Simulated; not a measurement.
Consider the ligand exchange at a B–C bond: `BC[SiH2]CF` + `C[O][AlH][NH2]` → `B[NH][AlH][O]C` + `C[SiH2]CF`.

Isolated molecules relaxed with PBE0-D4/def2-TZVP; ΔE leaves out vibrations. CCSD(T)/CBS adds triple-zeta CCSD(T) − MP2 to the extrapolated MP2 energy (def2 sets, frozen cores). This one scheme is used for every species. DFT in def2-TZVPP. Each species was taken in one conformer, which may not be the lowest.

```csv
level,ΔE (kJ/mol),difference from CCSD(T)/CBS
PBE-D4,-109.6,-4.0
ωB97M-V,-107.3,-1.7
B2PLYP,-105.0,0.6
HF/def2-TZVPP,-93.4,12.2
MP2/def2-TZVPP,-105.8,-0.2
SCS-MP2/def2-TZVPP,-104.3,1.3
CCSD(T)/def2-TZVPP,-107.2,-1.6
HF/def2-QZVPP,-93.2,12.4
SCS-MP2/def2-QZVPP,-103.3,2.3
MP2/CBS(def2),-104.2,1.4
CCSD(T)/CBS,-105.6,0
```

Largest T1 diagnostic among the species: 0.013.

In def2-TZVPP, CCSD(T) changes the Hartree–Fock value by −13.8 kJ/mol (the triples alone add −2.9 kJ/mol) and MP2 changes it by −12.5 kJ/mol.

CCSD(T)/CBS has its own doubt, a few kJ/mol and more with outer-core shells, so smaller differences from it don't rank the levels.

Wall times of runs on species here: CCSD(T)/def2-TZVPP single point (4 runs), 11 s to 8.8 min each. They ran on 2 to 4 threads of Arm Neoverse V1 or Arm Neoverse V2 (where recorded), plus one NVIDIA H100 GPU for one of the runs. Some shared hosts and GPUs; development build.
